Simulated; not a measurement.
A set of 12 reactions (group exchange), with CCSD(T)/CBS values in kJ/mol:

```tsv
reaction	ΔE
`[SiH3]OB(Cl)Cl` + `FB[SeH]` → `FB([SiH3])[SeH]` + `OB(Cl)Cl`	107.4
`C[SiH2][SiH](C)Cl` + `[SH][GeH3]` → `C[SiH2][GeH2][SH]` + `C[SiH2]Cl`	-23.9
`CBC=[Se]` + CH₄ → `CC=[Se]` + `BC`	58.6
`CB[SiH2]C` + `CCSCN` → `CB[SiH2]N` + `CCSCC`	-73.4
`[BH2][GaH][F]` + `N#CCC1CO1` → `BCC1CO1` + `N#[C][GaH][F]`	-66.6
`CB[Se]CF` + `[OH][GeH2][SeH]` → `[CH3][GeH]([OH])[SeH]` + `B[Se]CF`	2.2
`CO[SiH](S)Cl` + `C#CCC#N` → `CO[SiH](Cl)C#N` + `C#CCS`	54.1
`FCN[SiH2]Cl` + `O=CC[SiH3]` → `[SiH3]C[SiH2]Cl` + `O=CNCF`	-4.6
`FCN[SiH2][SiH3]` + `FCCF` → `FCC(F)CF` + `N[SiH2][SiH3]`	-10.3
`BC(B)(C)F` + `CCBO` → `BCCBO` + `BC(C)F`	5.3
`F[Si](F)([SeH])[SeH]` + `CC[SiH3]` → `CC[SiH2][SeH]` + `F[SiH](F)[SeH]`	-3.6
`[NH2][GeH2][SiH2]O` + `[AlH2][SiH3]` → `O[SiH2][AlH][SiH3]` + `[NH2][GeH3]`	19.9
```

Gas-phase electronic energies from the program, PBE0-D4/def2-TZVP geometries. CBS: MP2 limit from def2 TZ/QZ plus the TZ coupled-cluster correction, frozen cores. This one scheme is used for every species. Functionals use def2-TZVPP. B3LYP here is the variant with VWN-RPA as its local correlation; programs differ in this. For Ga, Ge, Se outer-core shells are correlated without core-valence functions, which leaves a few kJ/mol of doubt a bond. Scalar relativity is left out up to krypton. Each species was taken in one conformer, which may not be the lowest.

Task: Give the mean, mean absolute and largest difference (level minus CCSD(T)/CBS, kJ/mol) for: PBE-D4, PBE0-D4, ωB97M-V, B2PLYP, PBE, r2SCAN, B3LYP, HF/def2-TZVPP, MP2/def2-TZVPP, SCS-MP2/def2-TZVPP, CCSD/def2-TZVPP, MP2/def2-QZVPP, SCS-MP2/def2-QZVPP, CCSD/CBS(def2). (An estimate is asked.)

Result: Computed: 
```csv
level,mean,mean absolute,largest
PBE-D4,3.9,11.0,-25.7
PBE0-D4,2.4,7.9,-16.4
ωB97M-V,1.3,2.6,5.3
B2PLYP,0.1,1.9,4.3
PBE,3.1,10.7,-26.5
r2SCAN,2.3,6.2,-13.9
B3LYP,0.4,3.7,-6.7
HF/def2-TZVPP,-5.1,10.8,-44.8
MP2/def2-TZVPP,-0.1,3.3,-9.4
SCS-MP2/def2-TZVPP,-1.4,3.6,10.2
CCSD/def2-TZVPP,-1.4,2.2,-7.6
MP2/def2-QZVPP,0.2,3.3,8.1
SCS-MP2/def2-QZVPP,-1.2,3.6,11.4
CCSD/CBS(def2),-0.9,2.2,-7.5
```

The largest T1 diagnostic in the set is 0.018, for `CBC=[Se]` (customary mark 0.02).

CCSD(T)/CBS is a level of theory with its own doubt, and the functionals carry their triple-zeta basis error, so these figures describe this set and don't rank the functionals.

Wall-clock times of runs on species here (5 to 15 atoms): PBE-D4/def2-TZVPP single point (48 runs), 0.3 to 6.5 s each on 2 to 4 threads, plus one NVIDIA H100 GPU for one of the runs; B97M-V/def2-TZVPP single point (34 runs), 1 to 16 s each on 2 to 4 threads; MP2/def2-QZVPP single point (43 runs), 3.1 to 46 s each on 2 to 4 threads, plus one NVIDIA H100 GPU for 2 of the runs; CCSD(T)/def2-TZVPP single point (48 runs), 0.55 s to 12 min each on 2 to 4 threads, plus one NVIDIA H100 GPU for 5 of the runs. They ran on various AMD EPYC, Arm Neoverse and Intel Xeon processors (where recorded). Some hosts and some GPUs were shared, and the program was a development build.
